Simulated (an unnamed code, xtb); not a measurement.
Two structures of CaHLi

We compare X, `[Li][CaH]`, a singlet, with Y, a singlet given by its coordinates. Both are isolated molecules in the gas phase, relaxed with B3LYP-D3(BJ)/6-311G**.

X (Å):

```yaml
atoms:
  - { symbol: Ca, position_ang: [0.0000, 0.0000, -0.4095] }
  - { symbol: Li, position_ang: [0.0000, 0.0000, 2.8484] }
  - { symbol: H, position_ang: [0.0000, 0.0000, -2.4388] }
```

Y (Å):

```xyz
3

Ca   -0.0399    0.3090   -1.6839
Li    0.8185    0.1138    1.1285
H    -0.3008   -0.7530    0.2746
```

Close contacts (Å): Ca1–Li2 2.95, Ca1–H3 2.24, Li2–H3 1.65.

Question: Estimate which is lower in electronic energy at CCSD(T)/def2-QZVPP, and by roughly how much.

Answer: The CCSD(T)/def2-QZVPP calculation puts structure Y lower, by 0.168 eV.

Level by level:

```tsv
level	geometry	E(Y) − E(X) (eV)	departure from the last row (eV)	job, with rough time for the two
B3LYP-D3(BJ)/6-311G**	B3LYP-D3(BJ)/6-311G**	−0.200	−0.032	optimisation, 36 s
HF/def2-QZVPP	B3LYP-D3(BJ)/6-311G**	+0.065	+0.233	part of the CCSD(T) run
MP2/def2-QZVPP	B3LYP-D3(BJ)/6-311G**	−0.205	−0.038	part of the CCSD(T) run
CCSD(T)/def2-QZVPP	B3LYP-D3(BJ)/6-311G**	−0.168		single point, 45 s
```

HF/def2-QZVPP puts the two in the other order. The largest departure from CCSD(T)/def2-QZVPP is that of HF/def2-QZVPP, 0.233 eV. The closed-shell reference of Y is unstable towards spin breaking, so its energies are less sure. Levels run at GFN2-xTB geometries aren't shown.

With harmonic frequencies from B3LYP-D3(BJ)/6-311G** (ideal gas, rigid rotor, one conformer each, 298.15 K, 1 atm): the zero-point term adds +0.027 eV; ΔH is −0.164 and ΔG −0.143 eV.

The T1 diagnostic of structure Y is large, so the coupled-cluster value is less sure. The correlated steps freeze 5 core orbitals; the last core shell of Ca and Li is correlated, in a basis made for valence electrons. Run with the unnamed code; the last row on 1 thread of Intel(R) Xeon(R) Processor @ 2.50GHz (Skylake/Cascade Lake) on a shared host.

Hardware: 12 timed runs behind this (inputs of 3 atoms), on one thread of Intel Xeon at 2.5 GHz (Skylake/Cascade Lake). The machines were shared with other jobs. The unnamed code was a development build.
